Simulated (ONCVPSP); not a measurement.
## Logarithmic derivatives: curium (Cm), ONCV

```json
{"Element": "Cm (Z = 96)", "Generator": "ONCVPSP 4.0.1", "Type": "optimised norm-conserving Vanderbilt (ONCV)", "Functional": "PBE", "Relativity": "scalar-relativistic", "Frozen core": "[Xe] 4f14 5d10", "Valence charge": "18", "Reference configuration": "5f7 6s2 6p6 6d1 7s1 (charge +1)", "Partial waves": "6s+7s: rc 2.05 bohr, ncon 3, nbas 8, qcut 6.6 1/bohr, 2 projectors; 6p: rc 1.85 bohr, ncon 4, nbas 8, qcut 4.3 1/bohr, 3 projectors, debl 1.1 Ha; 6d: rc 2.75 bohr, ncon 4, nbas 8, qcut 4.1 1/bohr, 1 projector; 5f: rc 1.55 bohr, ncon 5, nbas 10, qcut 12.8 1/bohr, 2 projectors, debl 0.6 Ha", "Local potential": "polynomial inside 1.30 bohr (lpopt 5, dvloc0 0 Ha)", "Core correction": "Teter function, parameters optimised by the program"}
```

In the p channel the program set the typed energies aside and used -1.190, 0.250, 1.350 Ha.

The phase is arctan(r·R′/R) of the radial function R(r), unwrapped; energies in Ha, scanned from -4 to 5 Ha. A pole is an energy at which the radial function vanishes at the test radius. The pseudo phase is shifted by a multiple of π to meet the all-electron one at the reference energy, and phase errors are pseudo minus all-electron; the curves can meet again beyond the range given. Levels narrower than the energy grid can be missing from the lists of poles. Where the grid stepped over a known ghost or core level, its pole and its step of π were put in at the level’s energy.

For each channel, where are the poles, and over which energies does the pseudopotential scatter like the atom?

```tsv
channel	radius (bohr)	reference energy (Ha)	poles, all-electron	poles, pseudo	unbroken range about the reference energy with phases within 0.05 rad	phase error 1 Ha above the reference energy (rad)
s	2.08	-0.36	-1.93, 4.69	-3.87, -1.93, 4.56	above -3.9	-0.001
p	1.88	-1.19	0.31	0.31	the whole range	+0.000
d	2.79	-0.29	0.30, 3.83	0.27, 1.38, 4.50	below 0.6	-0.094
f	1.57	-0.49	0.38	0.38	the whole range	-0.000
```

Note: ghosts flagged at negative energy: s at -105.2 eV; GHOST(+) flagged for p at 183.2 eV. A true bound ghost makes a file unfit for plane-wave use.

Phases in the s channel:

```
E (Ha)  all-electron  pseudo
 -3.98         1.252   4.393
 -3.50         1.157   1.158
 -3.02         0.859   0.860
 -2.54        -0.850  -0.850
 -2.06        -1.514  -1.514
 -1.58        -1.675  -1.675
 -1.10        -1.776  -1.776
 -0.62        -1.884  -1.884
 -0.14        -2.051  -2.051
  0.34        -2.416  -2.416
  0.82        -3.297  -3.299
  1.30        -4.059  -4.061
  1.78        -4.352  -4.354
  2.26        -4.487  -4.489
  2.74        -4.564  -4.567
  3.22        -4.615  -4.619
  3.70        -4.654  -4.657
  4.18        -4.684  -4.690
  4.66        -4.711  -4.718
```

Run time: the ONCVPSP run behind this took 13 s of wall time on one thread (processor not recorded).
